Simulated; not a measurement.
Compare A (`C[O][SbH][SiH3]`) with its isomer B (`C[SiH](O)[SbH2]`).

Program: an electronic-structure code. Geometries: PBE0-D4/def2-TZVP. ΔE: electronic, gas phase. CCSD(T)/CBS is the MP2 limit (def2-TZVPP, def2-QZVPP) plus CCSD(T) − MP2 in def2-TZVPP, frozen cores. DFT in def2-TZVPP. B3LYP here is the variant with VWN-RPA as its local correlation; programs differ in this. def2 core potentials past Kr. For Sb outer-core shells are correlated without core-valence functions, which leaves a few kJ/mol of doubt a bond. Each species was taken in one conformer, which may not be the lowest.

(1) Which isomer does CCSD(T)/CBS put lower? Give the gap. (Estimate.)

(2) Give E(B) − E(A) in kcal/mol with CCSD/def2-TZVPP, B3LYP, ωB97M-V, CCSD(T)/def2-TZVPP, B2PLYP, r2SCAN-D4, B3LYP-D4. (An estimate is asked.)

Largest T1 diagnostic: 0.014.

## Answers

(1) The program gave: B, by 46.8 kcal/mol.

(2) The program gave: CCSD/def2-TZVPP -47.5, B3LYP -43.9, ωB97M-V -47.5, CCSD(T)/def2-TZVPP -47.1, B2PLYP -45.6, r2SCAN-D4 -46.7, B3LYP-D4 -44.4. None reverses the order clearly.

In def2-TZVPP, CCSD(T) changes the Hartree–Fock value by −1.1 kcal/mol (the triples alone add +0.4 kcal/mol) and MP2 changes it by −3.4 kcal/mol. From PBE to PBE0 (25 % exact exchange), in def2-TZVPP and without D4, E(B) − E(A) moves by −2.9 kcal/mol.

Wall-clock times of runs on species here (11 atoms): PBE0-D4/def2-TZVPP single point (2 runs), 3.5 s each; B97M-V/def2-TZVPP single point, 12 s; MP2/def2-QZVPP single point (2 runs), 24 to 25 s each; CCSD(T)/def2-TZVPP single point (2 runs), 4.1 to 4.2 min each. They ran on 4 threads of Arm Neoverse V1. The hosts were shared, so the times are rough. The program was a development build.
